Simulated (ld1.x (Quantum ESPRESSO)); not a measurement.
# Pseudopotential generation for Al: RRKJ, PBE, scalar-relativistic.

aluminium (Al), norm-conserving RRKJ (Kleinman–Bylander form), made with ld1.x (Quantum ESPRESSO) 7.5 (PBE, scalar-relativistic). Core [Ne], reference 3s2 3p1. Waves: 3s (bound): rc 1.40 bohr; 3p (bound): rc 2.15 bohr. Local part: all-electron potential smoothed inside 1.40 bohr (lloc = -1). Core correction: none. rho0 = 0.01.

Task: Does this generation succeed?

Result: No. ld1.x (Quantum ESPRESSO) 7.5 stopped with "compute_chi: n is too large": the Bessel-function wave could not be built (negative determinant in compute_phi), and the routine for χ then failed on it.

Timing: the calculation behind this lasted 0.05 s of wall time on one thread (processor not recorded).
